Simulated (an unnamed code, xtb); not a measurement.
## Two structures of C3H5BrFLi

Structure I is a singlet given by its coordinates and structure II is a singlet given by its coordinates. Both are isolated molecules in the gas phase, relaxed with PBE0-D3(BJ)/def2-SVP.

I (Å):

```yaml
atoms:
  - { symbol: C, position_ang: [-0.9734, 0.2265, -0.3570] }
  - { symbol: C, position_ang: [-0.5936, -0.9013, 0.5398] }
  - { symbol: C, position_ang: [-0.2989, -0.7400, 1.8195] }
  - { symbol: Br, position_ang: [-0.1603, -4.6810, 0.1823] }
  - { symbol: F, position_ang: [0.0474, -1.8255, 2.6044] }
  - { symbol: Li, position_ang: [0.1596, -3.5923, 2.0759] }
  - { symbol: H, position_ang: [-0.9807, 1.1953, 0.1632] }
  - { symbol: H, position_ang: [-1.9735, 0.0546, -0.7852] }
  - { symbol: H, position_ang: [-0.2739, 0.2930, -1.2052] }
  - { symbol: H, position_ang: [-0.5564, -1.9185, 0.1176] }
  - { symbol: H, position_ang: [-0.2789, 0.1736, 2.4147] }
```

Close contacts (Å): C1–C2 1.49, C2–C3 1.32, C3–F5 1.38, Br4–Li6 2.21, F5–Li6 1.85, C1–H7 1.10, C1–H8 1.10, C1–H9 1.10, C2–H10 1.10, C3–H11 1.09.

II (Å):

```xyz
11

C    -0.1256   -0.0830   -0.1745
C     0.0951    0.3370   -1.5801
C    -0.9175    0.4927   -2.4375
Br   -3.5936    1.2265    0.2135
F    -0.0300    1.0693    0.6873
Li   -1.5985    2.0007    0.8210
H    -1.1378   -0.4832   -0.0163
H     0.6398   -0.7746    0.2021
H     1.1278    0.5331   -1.8895
H    -1.9552    0.3319   -2.1219
H    -0.7409    0.8070   -3.4698
```

Close contacts (Å): C1–C2 1.48, C1–F5 1.44, C2–C3 1.34, Br4–Li6 2.22, F5–Li6 1.83, C1–H7 1.10, C1–H8 1.10, C2–H9 1.10, C3–H10 1.10, C3–H11 1.09.

Energies in hartree; the thermal terms are from PBE0-D3(BJ)/def2-SVP harmonic frequencies (ideal gas, rigid rotor, one conformer each, 298.15 K, 1 atm) and include the zero-point energy:

|  | I | II |
| --- | --- | --- |
| E, CCSD(T)/def2-SVP | −2796.310631 | −2796.311065 |
| E, MP2/def2-SVP | −2796.247466 | −2796.247764 |
| E, MP2/def2-TZVPP | −2797.050004 | −2797.051754 |
| zero-point energy | 0.075380 | 0.076478 |
| H(298 K) − E | 0.084593 | 0.085361 |
| G(298 K) − E | 0.040464 | 0.042073 |

Correct the CCSD(T) difference for the basis set by the MP2 change, then work out ΔE, ΔE₀, ΔH and ΔG for I → II in kJ/mol (1 Eh = 2625.50 kJ/mol) and the equilibrium ratio [II]/[I].

1. Differences II − I: CCSD(T) −0.000434, MP2 in the small set −0.000298, MP2 in the large set −0.001750 Eh.
2. ΔE = −0.000434 + (−0.001750 − (−0.000298)) = −0.001886 Eh = −4.95 kJ/mol.
3. ΔE₀ = ΔE + ΔZPE = −0.001886 + (+0.001098) Eh = −2.07 kJ/mol.
4. ΔH = ΔE + (+0.000768) Eh = −2.94 kJ/mol.
5. ΔG = ΔE + (+0.001609) Eh = −0.73 kJ/mol, so ΔS = (ΔH − ΔG)/T = −7.4 J/(mol K).
6. kT = 0.9442 mEh, so K = [II]/[I] = exp(−ΔG/kT) = exp(+0.29) ≈ 1.3.

The two are too close for this level to say which is favoured. An error of 4 kJ/mol in ΔG would change K by a factor of 5. PBE0-D3(BJ)/def2-SVP gave ΔE the other sign. Mirror images and further conformers aren't counted.

Other levels gave ΔE = +4.0 (PBE0-D3(BJ)/def2-SVP); −4.6 (HF/def2-SVP); −0.8 (MP2/def2-SVP); −1.1 (CCSD(T)/def2-SVP) kJ/mol. The correlated steps freeze 13 core orbitals; the filled d shell of Br is correlated; the last core shell of Li is correlated, in a basis made for valence electrons. Programs: unnamed code.
